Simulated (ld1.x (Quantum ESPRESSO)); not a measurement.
**berkelium, TM: configuration errors across variants**

Bk (Z = 97), norm-conserving Troullier–Martins (Kleinman–Bylander form), made with ld1.x (Quantum ESPRESSO) 7.5 (PBE, scalar-relativistic). Core [Rn], reference 5f9 6d0 7s1.75 7p0.25. Waves: 7s (bound): rc 2.50 bohr; 6d (bound, empty): rc 2.65 bohr; 5f (bound): rc 1.50 bohr; 7p (bound): rc 3.35 bohr. Local part: the p channel. Core correction: none.

All-electron excitation energies from the reference (eV): (1) 5f9 6d0 7s2 7p0 -0.768; (2) 5f9 6d0 7s1 7p0 5.756; (3) 5f9 6d0 7s0 7p0 17.935; (4) 5f8 6d0 7s2 7p0 8.562; (5) 5f8 6d1 7s1 7p0 10.700; (6) 5f9 6d0 7s1 7p1 2.422; (7) 5f8 6d1 7s2 7p0 3.448.

Tests that are not counted but printed errors over 1 eV. “wave 7p (bound): rc 3.35 bohr becomes 7p (bound): rc 3.58 bohr”: 5f8 6d0 7s2 7p0 (solver errors, printed error -13.4 eV).

3 further variants failed, have other tests or too few solved ones, and are left out.

A true bound ghost makes a file unfit for plane-wave use even where its test errors are small: the radial tests pick states by their node count and pass the ghost by. Where a test does run into it, the solver fails or the error is huge.

Errors AE − PS in meV (a dash: test not solved or not reliable):

| change | (1) | (2) | (3) | (4) | (5) | (6) | (7) | bound ghosts |
| --- | --- | --- | --- | --- | --- | --- | --- | --- |
| base | +1.4 | +14 | +232 | -1167 | -822 | +11 | -730 | s |
| wave 7p (bound): rc 3.35 bohr becomes 7p (bound): rc 2.86 bohr | +1.6 | +20 | +236 | -1114 | -845 | +15 | -774 | s |
| wave 7p (bound): rc 3.35 bohr becomes 7p (bound): rc 3.24 bohr | +1.6 | +16 | +232 | -1141 | -817 | +12 | -730 | s |
| wave 7p (bound): rc 3.35 bohr becomes 7p (bound): rc 3.58 bohr | -3.0 | -24 | +232 | – | -1019 | -2.5 | -932 | s |
| wave 7p (bound): rc 3.35 bohr becomes 7p (bound): rc 4.30 bohr | +1.5 | +22 | +235 | -729 | -663 | +7.8 | -573 | none |
| wave 7p (bound): rc 3.35 bohr becomes 7p (bound): rc 4.74 bohr | +1.5 | +21 | +235 | -731 | -663 | +7.8 | -574 | none |

**Question.** Give the same row for: wave 7p (bound): rc 3.35 bohr becomes 7p (bound): rc 4.98 bohr.

**Answer.** +1.5, +22, +234, -713, -656, +8.3, -568; bound ghosts: none.

Run times: 7 timed runs behind this needed 2.5 to 3.7 s of wall time each (median 2.5 s), on one thread (processor not recorded).
